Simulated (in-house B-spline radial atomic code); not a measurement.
Inner levels of copernicium as electrons are removed. A shift is the extra binding of the orbital against the neutral atom ([Rn] 5f14 6d10 7s2). The density at the nucleus is averaged over the nuclear charge. Computed with a B-spline radial code for spherical atoms: Dirac-Hartree-Fock, average of the configuration, finite nuclei.

For ions that NIST doesn't list, the configuration is carried over from the isoelectronic series.

| ion | configuration | shift of 1s1/2 (eV) | shift of 2s1/2 (eV) | shift of 3s1/2 (eV) | radius of 1s1/2 (bohr) | radius of 2s1/2 (bohr) | radius of 3s1/2 (bohr) | Σ<r²> (bohr²) | change of density at nucleus (bohr⁻³) |
| --- | --- | --- | --- | --- | --- | --- | --- | --- | --- |
| Cn79+ | [Ar] 3d10 4s2 4p3 | 5774.07 | 5682.44 | 5402.18 | 0.0098218 | 0.040193 | 0.10511 | 0.53487 | -39272.8 |
| Cn80+ | [Ar] 3d10 4s2 4p2 | 5943.39 | 5833.57 | 5533.13 | 0.0098213 | 0.040185 | 0.10504 | 0.47473 | -47285.4 |
| Cn81+ | [Ar] 3d10 4s2 4p1 | 6113.98 | 5985.7 | 5664.8 | 0.0098209 | 0.040177 | 0.10497 | 0.41536 | -55448.1 |
| Cn82+ | [Ar] 3d10 4s2 | 6285.83 | 6138.82 | 5797.2 | 0.0098205 | 0.040168 | 0.1049 | 0.35673 | -63761.1 |
| Cn83+ | [Ar] 3d10 4s1 | 6465.04 | 6295.89 | 5932.47 | 0.0098203 | 0.040165 | 0.1049 | 0.30622 | -263876 |
| Cn84+ | [Ar] 3d10 | ? | ? | ? | ? | ? | ? | ? | ? |
| Cn85+ | [Ar] 3d9 | 6931.64 | 6731.67 | 6283.45 | 0.00982 | 0.040146 | 0.10456 | 0.24166 | -454980 |
| Cn86+ | [Ar] 3d8 | 7220.38 | 7011.75 | 6499.86 | 0.0098201 | 0.04013 | 0.10428 | 0.22731 | -442919 |
| Cn87+ | [Ar] 3d7 | ? | ? | ? | ? | ? | ? | ? | ? |
| Cn88+ | [Ar] 3d6 | 7805.65 | 7578.76 | 6936.73 | 0.0098201 | 0.040097 | 0.10372 | 0.19943 | -418312 |
| Cn89+ | [Ar] 3d5 | 8102.17 | 7865.7 | 7157.19 | 0.0098202 | 0.04008 | 0.10344 | 0.18589 | -405765 |
| Cn90+ | [Ar] 3d4 | 8401.3 | 8154.91 | 7379 | 0.0098202 | 0.040063 | 0.10316 | 0.1726 | -393056 |
| Cn91+ | [Ar] 3d3 | 8703.02 | 8446.41 | 7602.15 | 0.0098203 | 0.040046 | 0.10288 | 0.15957 | -380186 |
| Cn92+ | [Ar] 3d2 | 9007.35 | 8740.18 | 7826.65 | 0.0098203 | 0.040028 | 0.1026 | 0.14677 | -367150 |
| Cn93+ | [Ar] 3d1 | 9314.3 | 9036.23 | 8052.5 | 0.0098204 | 0.04001 | 0.10232 | 0.13422 | -353951 |
| Cn94+ | [Ne] 3s2 3p6 | 9623.85 | 9334.56 | 8279.68 | 0.0098204 | 0.039991 | 0.10204 | 0.1219 | -340589 |
| Cn95+ | [Ne] 3s2 3p5 | 9980.36 | 9630.61 | 8487.7 | 0.0098191 | 0.039964 | 0.10178 | 0.1077 | -370576 |
| Cn96+ | [Ne] 3s2 3p4 | ? | ? | ? | ? | ? | ? | ? | ? |
| Cn97+ | [Ne] 3s2 3p3 | 10700.9 | 10227.9 | 8906.7 | 0.0098164 | 0.039907 | 0.10127 | 0.079868 | -432011 |
| Cn98+ | [Ne] 3s2 3p2 | 11064.9 | 10529.2 | 9117.69 | 0.0098151 | 0.039878 | 0.10102 | 0.066228 | -463473 |
| Cn99+ | [Ne] 3s2 3p1 | 11431.5 | 10832.3 | 9329.68 | 0.0098137 | 0.03985 | 0.10076 | 0.052769 | -495444 |
| Cn100+ | [Ne] 3s2 | 11800.5 | 11137.1 | 9542.66 | 0.0098123 | 0.03982 | 0.10051 | 0.039488 | -527926 |
| Cn101+ | [Ne] 3s1 | 12179.4 | 11438.7 | 9786.54 | 0.0098115 | 0.039819 | 0.10021 | 0.027679 | -1.16041e+06 |

Task: Fill in the row of Cn84+.

Result: shift of 1s1/2 (eV): 6645.48; shift of 2s1/2 (eV): 6453.88; shift of 3s1/2 (eV): 6068.39; radius of 1s1/2 (bohr): 0.00982; radius of 2s1/2 (bohr): 0.040161; radius of 3s1/2 (bohr): 0.10484; Σ<r²> (bohr²): 0.25629; change of density at nucleus (bohr⁻³): -466882.

Task: Fill in the row of Cn87+.

Result: shift of 1s1/2 (eV): 7511.72; shift of 2s1/2 (eV): 7294.11; shift of 3s1/2 (eV): 6717.62; radius of 1s1/2 (bohr): 0.0098201; radius of 2s1/2 (bohr): 0.040114; radius of 3s1/2 (bohr): 0.104; Σ<r²> (bohr²): 0.21324; change of density at nucleus (bohr⁻³): -430696.

Task: Fill in the row of Cn96+.

Result: shift of 1s1/2 (eV): 10339.4; shift of 2s1/2 (eV): 9928.4; shift of 3s1/2 (eV): 8696.71; radius of 1s1/2 (bohr): 0.0098178; radius of 2s1/2 (bohr): 0.039936; radius of 3s1/2 (bohr): 0.10153; Σ<r²> (bohr²): 0.093693; change of density at nucleus (bohr⁻³): -401048.

Cost: 24 timed runs behind this took 0.32 to 2.6 s of wall time each (median 0.47 s), on one thread (processor not recorded).
